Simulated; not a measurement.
Values are calculated unless marked as measured or tabulated.
Am II, 94 electrons, occupied as [Rn] 5f7 7s0.5 7p0.5 (fractional occupations, a model configuration). Level of theory: scalar-relativistic Kohn-Sham, LDA (Slater exchange, Perdew-Wang correlation), spin-polarised, spherical densities, point nucleus; open shells are filled with parallel spins first (spin-orbit coupling, left out, can overturn this in heavy ions) (a radial shooting solver on a logarithmic mesh with Libxc functionals).

Unscreened Slater integrals over Kohn-Sham orbitals (hartree). They are taken over the spin-up orbitals.

| integral | value |
|---|---|
| F0(7p,7p) | 0.18423 |
| F2(7p,7p) | 0.10174 |
| F0(7p,7s) | 0.20708 |
| G1(7p,7s) | 0.11406 |
| F0(7p,5f) | 0.23632 |
| F2(7p,5f) | 0.040441 |
| G2(7p,5f) | 0.011041 |
| G4(7p,5f) | 0.0097651 |
| F0(7p,6p) | 0.23168 |
| F2(7p,6p) | 0.053141 |
| G0(7p,6p) | 0.0093640 |
| G2(7p,6p) | 0.012847 |
| F0(7s,7s) | 0.24874 |
| F0(7s,5f) | 0.31209 |
| G3(7s,5f) | 0.021605 |
| F0(7s,6p) | 0.30365 |
| G1(7s,6p) | 0.031897 |
| F0(5f,5f) | 0.69557 |
| F2(5f,5f) | 0.33813 |
| F4(5f,5f) | 0.21826 |
| F6(5f,5f) | 0.15934 |
| F0(5f,6p) | 0.57656 |
| F2(5f,6p) | 0.25976 |
| G2(5f,6p) | 0.18221 |
| G4(5f,6p) | 0.13205 |
| F0(6p,6p) | 0.52089 |
| F2(6p,6p) | 0.28370 |

Derived for the open shells (J is the average intra-shell exchange parameter used in DFT+U). 5f: F4/F2 = 0.645, F6/F2 = 0.471, J = (286 F2 + 195 F4 + 250 F6)/6435 = 0.02783 hartree. 7p: J = F2/5 = 0.02035 hartree.

The calculation behind this took 0.43 s of wall time on one thread (processor not recorded).
